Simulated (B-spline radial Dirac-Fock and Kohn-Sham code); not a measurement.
Form factor and incoherent scattering function of Sg³³⁺

System: Sg³³⁺ in the configuration [Xe] 4f14 5d5 (predicted ground configuration).

The run's input, task.json:

```json
{"items": [{
  "Z": 106,
  "q": 33,
  "cfg": [[1, 0, 2], [2, 0, 2], [2, 1, 6], [3, 0, 2], [3, 1, 6], [3, 2, 10], [4, 0, 2], [4, 1, 6], [4, 2, 10], [4, 3, 14], [5, 0, 2], [5, 1, 6], [5, 2, 5]],
  "A": 269,
  "rrms": 5.9666,
  "do": ["scatter"],
  "s": [0.0, 0.04, 0.05, 0.06, 0.07, 0.09, 0.11, 0.14, 0.17, 0.22, 0.27, 0.34, 0.42, 0.53, 0.66, 0.82, 1.02, 1.28, 1.59, 1.99, 2.48, 3.09, 3.86],
  "pz": [0, 0.1, 0.14, 0.2, 0.29, 0.42, 0.6, 0.86, 1.2, 1.8, 2.5, 3.6, 5.1, 7.4, 11.0, 15.0, 22.0, 31.0, 44.0, 63.0, 90.0],
  "hv_scatter": [2000, 8047.8, 10000, 17479.3, 30000, 200000, 500000, 1000000]
}]}
```

Run with: `python xray_run.py task.json out`

The computed values come from a radial finite-basis atomic code: Dirac-Fock densities. f₀ is the Fourier transform of the spherical electron density, S the Waller-Hartree incoherent function, and s = sin θ/λ.

```tsv
s (Å⁻¹)	f₀	S
0	73.000	0.000
0.04	72.912	0.072
0.05	72.863	0.113
0.06	72.803	0.162
0.07	72.732	0.220
0.09	72.558	0.362
0.11	72.342	0.538
0.14	71.939	0.863
0.17	71.446	1.256
0.22	70.433	2.050
0.27	69.200	2.991
0.34	67.151	4.500
0.42	64.436	6.402
0.53	60.268	9.151
0.66	55.069	12.393
0.82	48.835	16.223
1.02	41.951	20.710
1.28	34.846	25.912
1.59	28.522	30.991
1.99	22.501	36.241
2.48	17.514	41.710
3.09	14.074	47.549
3.86	11.594	53.239
```

f₀ starts at the number of electrons, 73, and has fallen to half at s ≈ 1.22 Å⁻¹. The sum of ⟨r²⟩ over the electrons is 7.449 bohr².
